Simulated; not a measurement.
Consider the cleavage of the Si–Si bond: `BC(F)[SiH2][SiH3]` + `C[O][Zn][OH]` → `C[O][Zn][O][SiH3]` + `BC(F)[SiH3]`.

Isolated molecules relaxed with PBE0-D4/def2-TZVP; ΔE leaves out vibrations. CCSD(T)/CBS is the MP2 limit (def2-TZVPP, def2-QZVPP) plus CCSD(T) − MP2 in def2-TZVPP, frozen cores. DFT in def2-TZVPP. B3LYP here is the variant with VWN-RPA as its local correlation; programs differ in this. Scalar relativity is left out up to krypton. Each species was taken in one conformer, which may not be the lowest.

```
         level  ΔE (eV)
        PBE-D4    -0.76
      B3LYP-D4    -1.08
       ωB97X-V    -1.09
MP2/def2-QZVPP    -1.18
```

**Question.** What does CCSD(T)/CBS give? (An estimate is asked.)

**Answer.** The calculation gave: -1.10 eV. The listed levels differ from it by 0.34, 0.02, 0.01, -0.08 eV.

Largest T1 diagnostic among the species: 0.017.

The D4 term adds +0.04 eV with B3LYP and +0.03 eV with PBE0; it sums over pairs of atoms, weighted by their polarisabilities, and B3LYP, whose exchange is more repulsive, gets the larger term. In def2-TZVPP, CCSD(T) changes the Hartree–Fock value by +0.41 eV (the triples alone add +0.06 eV) and MP2 by +0.35 eV. From PBE to PBE0 (25 % exact exchange), in def2-TZVPP and without D4, ΔE moves by −0.13 eV.

Wall-clock times of runs on species here (8 to 13 atoms): PBE0-D4/def2-TZVPP single point (4 runs), 2.1 to 3.3 s each on 2 to 4 threads, plus one NVIDIA H100 GPU for one of the runs; CCSD(T)/def2-TZVPP single point (2 runs), 94 s to 2.2 min each on 2 to 4 threads. They ran on various AMD EPYC, Arm Neoverse and Intel Xeon processors. The hosts and some GPUs were shared, so the times are rough. The program was a development build.
